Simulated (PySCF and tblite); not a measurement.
The numbers below are computed, except where a source is named.
C8H4F2O2, numbered as in [c:1]1([F:2])[cH:3][o:4][c:5](-[c:7]2[o:8][cH:9][c:10]([F:11])[cH:12]2)[cH:6]1.

Level: PBE0-D3(BJ)/pcSseg-1//GFN2-xTB, thermal terms from GFN2-xTB, symmetry numbers and mirror pairs counted. Conformers within 2.5 kcal/mol (GFN2-xTB free energy) were kept, 7 at most. GIAO shieldings: PBE0/pcSseg-1. Shifts are against TMS (¹H), TMS (¹³C), CFCl3 (¹⁹F) at the same level. Programs: PySCF with density fitting and tblite.

Task: Predict the averaged NMR shifts at 298.15 K.

Result: ¹H: 7.48 (H3/H9, 2H), 6.89 (H6/H12, 2H) ppm. ¹³C: 165.9 (C1/C10), 150.4 (C5/C7), 131.1 (C3/C9), 105.0 (C6/C12) ppm. ¹⁹F: -178.4 (F2/F11) ppm.

Task: How do the conformers differ?

Result: Torsions listed: O4–C5–C7–O8.
```json
{"conformer": "1", "shape": "180°", "weight %": "95.3"}
{"conformer": "2", "shape": "0°", "weight %": "4.7"}
```

```csv
signal,1,2,average
H3/H9,7.48,7.48,7.48
H6/H12,6.90,6.72,6.89
C1/C10,165.9,165.6,165.9
C3/C9,131.2,130.9,131.1
C5/C7,150.4,149.4,150.4
C6/C12,105.1,104.2,105.0
F2/F11,-178.4,-178.5,-178.4
```

Unscaled ¹⁹F shifts at such levels can be off by tens of ppm; differences between conformers or isomers are more reliable. Shifts are unscaled: against experiment ¹³C can be off by 15 ppm or more and ¹H by 0.8 ppm.


Conformer gaps in pcSseg-1 on xTB geometries can be 2 kcal/mol off for S=O, P=O and other polar bonds.

Time and hardware: the run behind this (16 atoms in its input) needed 76 s on one thread of Arm Neoverse V1. The host was shared with other jobs, which can slow a run.
